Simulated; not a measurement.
Values are calculated unless marked as measured or tabulated.
Correlation energies from several functionals, in hartree. Species: Eu [Xe] 4f7 6s2; B+ [He] 2s2; O+ [He] 2s2 2p3. Code: a radial shooting solver on a logarithmic mesh with Libxc functionals. Model: non-relativistic Kohn-Sham, PBE, spin-polarised, spherical densities, point nucleus. Every spin shell is full or empty, so the densities are truly spherical. Functionals are evaluated on that one density, not self-consistently.

functional       Eu         B+        O+
PW92        -6.1731   -0.25217  -0.45912
PZ          -6.1664   -0.25197  -0.45207
Wigner      -3.2905   -0.19358  -0.27352
Chachiyo    -6.0897   -0.24653  -0.44412
PBE         -3.5224  -0.091891  -0.18793
PBEsol      -3.9700   -0.11270  -0.22637
P86         -3.9854   -0.10104  -0.20572
PW91        -3.7955   -0.10277  -0.20900
OP (B88)    -3.1549   -0.11254  -0.20869
TPSS        -3.5245  -0.093528  -0.19315
revTPSS     -3.5633  -0.098799  -0.20089
SCAN        -3.5685  -0.091128  -0.18931
r2SCAN      -3.5850  -0.091379  -0.19053
B95         -4.3433   -0.10625  -0.20779
Tao-Mo      -3.4254  -0.070574  -0.16149

Cost: 3 timed runs behind this needed 0.07 to 0.25 s of wall time each, on one thread (processor not recorded).
